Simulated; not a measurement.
Molecular dynamics of CH5BrZn

input.yaml

```yaml
crystal:
  periodic: [false, false, false]
  atoms:
    - { symbol: Zn, position_ang: [-0.257443, -0.389954, -0.347717] }
    - { symbol: H, position_ang: [-0.939499, -1.144718, -1.65355] }
    - { symbol: C, position_ang: [0.420201, 0.018089, 1.415365] }
    - { symbol: H, position_ang: [-0.712194, -0.175363, -2.191762] }
    - { symbol: Br, position_ang: [-0.172199, 1.366777, -2.503786] }
    - { symbol: H, position_ang: [-0.294269, 0.636719, 1.957235] }
    - { symbol: H, position_ang: [1.352906, 0.573076, 1.32867] }
    - { symbol: H, position_ang: [0.602497, -0.884823, 1.995346] }
basis:
  gaussian: { orbitals: def2-mTZVP }
hamiltonian:
  xc: cam_b3lyp
  dispersion: d4
md:
  timestep: 0.5
  n_steps: 200
  ensemble: nve
  temperature: 100.0
  initial_velocities: maxwell_boltzmann
  seed: 8660
```

Run as:

```bash
$ dft run input.yaml --threads 4 --pin off --max-ram 5120MiB --backend cpu --events-out ev --progress --plain --runs-dir out
```

It starts at the highest image of a converged band. Of that band: A vibrational analysis at the climbing image gives one clearly imaginary mode, 820i cm⁻¹, and a faint second one (25i cm⁻¹) that may be numerical noise or a soft torsion: probably a first-order saddle point.

Output, in part (step lines, the closing report, with atoms numbered from 0):

```
md step     0: t =     0.00 fs  T =   100.0 K  F+E_penalty+E_count = -119589.91060596 eV  E_kin = 0.077556 eV  conserved = -119589.83304996 eV  (28 SCF iters)
md step     1: t =     0.50 fs  T =    98.8 K  F+E_penalty+E_count = -119589.90969720 eV  E_kin = 0.076659 eV  conserved = -119589.83303783 eV  (27 SCF iters)
md step     2: t =     1.00 fs  T =    95.8 K  F+E_penalty+E_count = -119589.90728540 eV  E_kin = 0.074277 eV  conserved = -119589.83300808 eV  (27 SCF iters)
md step     3: t =     1.50 fs  T =    91.4 K  F+E_penalty+E_count = -119589.90383269 eV  E_kin = 0.070862 eV  conserved = -119589.83297037 eV  (27 SCF iters)
md step     4: t =     2.00 fs  T =    86.4 K  F+E_penalty+E_count = -119589.89992999 eV  E_kin = 0.066994 eV  conserved = -119589.83293560 eV  (27 SCF iters)
md step     5: t =     2.50 fs  T =    81.5 K  F+E_penalty+E_count = -119589.89612597 eV  E_kin = 0.063213 eV  conserved = -119589.83291263 eV  (27 SCF iters)
md step     6: t =     3.00 fs  T =    77.2 K  F+E_penalty+E_count = -119589.89278643 eV  E_kin = 0.059880 eV  conserved = -119589.83290608 eV  (27 SCF iters)
md step     7: t =     3.50 fs  T =    73.6 K  F+E_penalty+E_count = -119589.89002052 eV  E_kin = 0.057105 eV  conserved = -119589.83291543 eV  (26 SCF iters)
[... lines left out ...]
Total energy: -119590.14621159 eV, -4394.8568121634 hartree
Atom 0 at    -0.344855    -0.665492    -0.177232 Å, force    -0.183377    -0.466177     0.106282 eV/Å
Atom 1 at    -1.065371    -1.812529    -0.942231 Å, force     0.008609     0.156961    -0.168418 eV/Å
Atom 2 at     0.541502     0.413682     1.160756 Å, force    -0.381879     0.135688     0.013159 eV/Å
Atom 3 at    -0.735109     0.942234    -3.758935 Å, force     0.099316     0.059743     0.233787 eV/Å
Atom 4 at    -0.123073     1.508103    -2.581692 Å, force    -0.092430    -0.071009    -0.193556 eV/Å
Atom 5 at    -0.125760     0.572076     2.024695 Å, force     0.282413     0.066276    -0.314866 eV/Å
Atom 6 at     0.845470     1.375906     0.750385 Å, force     0.073639     0.085484     0.233782 eV/Å
Atom 7 at     1.420242    -0.117741     1.513627 Å, force     0.193709     0.033034     0.089830 eV/Å
Dipole moment:    -0.051211     0.113241    -0.327336 e Å
```

The steps, from the saved trajectory:

| time (fs) | T (K) | potential energy less start (eV) | conserved less start (meV/atom) |
| --- | --- | --- | --- |
| 0.0 | 100 | 0.000 | 0.00 |
| 3.0 | 77 | 0.018 | 0.02 |
| 6.0 | 56 | 0.034 | 0.01 |
| 9.0 | 42 | 0.045 | 0.02 |
| 12.0 | 46 | 0.042 | 0.01 |
| 15.0 | 61 | 0.030 | 0.01 |
| 18.0 | 91 | 0.007 | 0.02 |
| 21.0 | 130 | -0.024 | 0.00 |
| 24.0 | 140 | -0.031 | 0.02 |
| 27.0 | 147 | -0.036 | 0.00 |
| 30.0 | 131 | -0.024 | 0.02 |
| 33.0 | 134 | -0.027 | 0.01 |
| 36.0 | 140 | -0.031 | 0.02 |
| 39.0 | 166 | -0.051 | 0.02 |
| 42.0 | 213 | -0.088 | 0.01 |
| 45.0 | 254 | -0.119 | 0.01 |
| 48.0 | 288 | -0.146 | 0.00 |
| 51.0 | 301 | -0.156 | 0.02 |
| 54.0 | 328 | -0.177 | 0.00 |
| 57.0 | 322 | -0.172 | 0.01 |
| 60.0 | 311 | -0.164 | 0.01 |
| 63.0 | 306 | -0.159 | 0.01 |
| 66.0 | 317 | -0.168 | 0.01 |
| 69.0 | 322 | -0.172 | 0.01 |
| 72.0 | 317 | -0.168 | 0.02 |
| 75.0 | 326 | -0.175 | 0.01 |
| 78.0 | 343 | -0.189 | 0.01 |
| 81.0 | 360 | -0.202 | 0.01 |
| 84.0 | 366 | -0.206 | 0.01 |
| 87.0 | 383 | -0.219 | 0.02 |
| 90.0 | 410 | -0.241 | 0.01 |
| 93.0 | 416 | -0.245 | 0.01 |
| 96.0 | 411 | -0.241 | 0.01 |
| 99.0 | 404 | -0.235 | 0.02 |

The run went to its last step. The conserved energy stayed within 0.024 meV per atom of its start (net change 0.013 meV per atom), so the integration is sound. The kinetic energy rose, since the run started high on the potential surface and went downhill. It ends in pieces (BrH + CH4Zn), so much of that is their flight and rotation, not heat. A run of 0.1 ps of so small a system gives no equilibrium averages. The orbitals stay closed-shell, which can raise the energy where a bond breaks towards radicals; this wasn't checked here.

Between its relaxed ends the band would form Zn1–Br5, H2–H4 and break Zn1–H2, H4–Br5. These pairs go: Zn1–Br5 2.78 → 3.25 Å, H2–H4 1.13 → 3.95 Å, Zn1–H2 1.66 → 1.56 Å, H4–Br5 1.66 → 1.44 Å. In the last frame they stand as before the step (other bonds may differ from the relaxed reactants and products). Also parted: Zn1–H4 1.91 → 3.95 Å. It ends as BrH + CH4Zn. Pairs count as bonded within 1.25 times the sum of covalent radii (0.12 Å more for H–H).

Last frame:

```xyz
8
Properties=species:S:1:pos:R:3
Zn -0.345 -0.665 -0.177
H -1.065 -1.812 -0.942
C 0.541 0.414 1.161
H -0.735 0.942 -3.759
Br -0.123 1.508 -2.582
H -0.126 0.572 2.025
H 0.846 1.376 0.750
H 1.420 -0.118 1.514
```

Time of the run: 11 min on 4 threads of Arm Neoverse N1, with other jobs on the host, peak memory 0.31 GiB.
